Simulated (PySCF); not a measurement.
How methods differ on the excitation energy of Bk⁺

Bk⁺ [Rn] 5f9 7s1 (high-spin determinant) → Bk⁺ [Rn] 5f8 7s1 7p1 (high-spin determinant), as a difference of total energies. Calculation: PySCF 2.14, in cc-pVDZ-X2C (9s8p6d4f1g, 100 functions); the spin-free X2C one-electron Hamiltonian (Gaussian nucleus). Correlated levels: valence: [Xe] 4f14 5d10 frozen; valence and next inner shell: [Kr] 4d10 4f14 frozen. The calculations carry no spin-orbit coupling.

| method | excitation energy (eV) |
| --- | --- |
| UHF | 1.430 |
| LDA | 5.415 |
| PBE | 5.239 |
| PBE0 | 4.549 |
| r2SCAN | 4.834 |
| MP2 (valence) | 4.161 |
| SCS-MP2 (valence) | 4.123 |
| MP2 (valence and next inner shell) | 4.190 |
| SCS-MP2 (valence and next inner shell) | 4.031 |

**Question.** How much does correlation contribute at MP2 (valence and next inner shell)?

**Answer.** 4.190 − (1.430) = 2.760 eV, measured against UHF.

A first-order spin-orbit estimate (lowest level to lowest level, LS coupling) adds 0.740 eV.

The basis was made for the ground configuration and has no added diffuse functions, so the excitation energy can come out too high.

One determinant can mix LS terms or lose the atom's symmetry, so its energy needn't be that of a pure term.
